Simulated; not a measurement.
Consider the ligand exchange at the Si–C bond: `C#CC(=C)[SiH3]` + `C=C(N)Br` → `C=C(Br)N[SiH3]` + `C#CC=C`.

Isolated molecules relaxed with PBE0-D4/def2-TZVP; ΔE leaves out vibrations. CBS: MP2 limit from def2 TZ/QZ plus the TZ coupled-cluster correction, frozen cores. Functionals use def2-TZVPP. B3LYP here is the variant with VWN-RPA as its local correlation; programs differ in this. For Br outer-core shells are correlated without core-valence functions, which leaves a few kJ/mol of doubt a bond. Scalar relativity is left out up to krypton. One conformer a species, not always the lowest.

| level | ΔE (kcal/mol) | difference from CCSD(T)/CBS |
| --- | --- | --- |
| PBE-D4 | -9.7 | 2.2 |
| r2SCAN-D4 | -10.9 | 1.0 |
| PBE0-D4 | -10.4 | 1.5 |
| B3LYP-D4 | -11.7 | 0.2 |
| ωB97X-V | -11.4 | 0.5 |
| ωB97M-V | -11.5 | 0.4 |
| B2PLYP | -11.8 | 0.1 |
| PBE | -9.6 | 2.3 |
| r2SCAN | -10.9 | 1.0 |
| PBE0 | -10.3 | 1.6 |
| B3LYP | -11.5 | 0.4 |
| HF/def2-TZVPP | -13.0 | -1.1 |
| MP2/def2-TZVPP | -11.7 | 0.2 |
| SCS-MP2/def2-TZVPP | -12.1 | -0.2 |
| CCSD/def2-TZVPP | -12.0 | -0.1 |
| CCSD(T)/def2-TZVPP | -11.6 | 0.3 |
| HF/def2-QZVPP | -13.2 | -1.3 |
| MP2/def2-QZVPP | -12.0 | -0.1 |
| SCS-MP2/def2-QZVPP | -12.3 | -0.4 |
| HF/CBS(def2) | -13.2 | -1.3 |
| MP2/CBS(def2) | -12.0 | -0.1 |
| CCSD/CBS(def2) | -12.2 | -0.3 |
| CCSD(T)/CBS | -11.9 | 0 |

Largest T1 diagnostic among the species: 0.013.

In def2-TZVPP, CCSD(T) changes the Hartree–Fock value by +1.3 kcal/mol (the triples alone add +0.3 kcal/mol) and MP2 changes it by +1.2 kcal/mol.

CCSD(T)/CBS has its own doubt, a few kJ/mol and more with outer-core shells, so smaller differences from it don't rank the levels.

Wall times of runs on species here (8 to 11 atoms): PBE-D4/def2-TZVPP single point (4 runs), 0.9 to 3.4 s each; r2SCAN-D4/def2-TZVPP single point (4 runs), 1.6 to 7.5 s each; MP2/def2-QZVPP single point (4 runs), 8 to 38 s each; PBE0-D4/def2-TZVP vibrational analysis (2 runs), 33 s to 2.6 min each. They ran on 2 to 4 threads of various Arm Neoverse and Intel Xeon processors. The hosts were shared, so the times are rough. The program was a development build.
